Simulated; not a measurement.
All-electron atom: Sr2+ in [Kr]. Method: scalar-relativistic Kohn-Sham, exchange-only B88, spin-polarised, spherical densities, finite nucleus; Fermi nuclear charge, rms radius 4.224 fm; computed with a radial shooting solver on a logarithmic mesh with Libxc functionals.

Normalised radial functions P(r) = r R(r), r in bohr:

| r | 3p | 4p |
|---|---|---|
| 0.003615 | 0.0092 | 0.0031 |
| 0.004821 | 0.0155 | 0.0052 |
| 0.00643 | 0.0260 | 0.0088 |
| 0.008577 | 0.0434 | 0.0147 |
| 0.01144 | 0.0717 | 0.0243 |
| 0.01526 | 0.1166 | 0.0395 |
| 0.02035 | 0.1854 | 0.0628 |
| 0.02714 | 0.2858 | 0.0967 |
| 0.0362 | 0.4219 | 0.1425 |
| 0.04828 | 0.5864 | 0.1976 |
| 0.06439 | 0.7484 | 0.2509 |
| 0.08589 | 0.8414 | 0.2790 |
| 0.1146 | 0.7640 | 0.2464 |
| 0.1528 | 0.4194 | 0.1202 |
| 0.2038 | -0.2003 | -0.0973 |
| 0.2718 | -0.9283 | -0.3326 |
| 0.3625 | -1.4493 | -0.4451 |
| 0.4835 | -1.5022 | -0.3066 |
| 0.6449 | -1.1173 | 0.0813 |
| 0.8601 | -0.5911 | 0.5492 |
| 1.147 | -0.2119 | 0.8576 |
| 1.53 | -0.0472 | 0.8592 |
| 2.041 | -0.0058 | 0.6112 |
| 2.722 | -0.0003 | 0.3085 |
| 3.63 | 0.0000 | 0.1045 |
| 4.842 | 0.0000 | 0.0214 |
| 6.458 | 0.0000 | 0.0023 |
| 8.613 | 0.0000 | 0.0001 |
| 11.49 | 0.0000 | 0.0000 |

3p: eigenvalue -268.74 eV, 1 radial node at r = 0.188 bohr, <r> = 0.499 bohr, 90 % of the charge inside 0.758 bohr. 4p: eigenvalue -35.319 eV, 2 radial nodes at r = 0.181, 0.613 bohr, <r> = 1.55 bohr, 90 % of the charge inside 2.32 bohr.

Timing: the calculation behind this took 0.26 s (wall time) on one thread (processor not recorded).
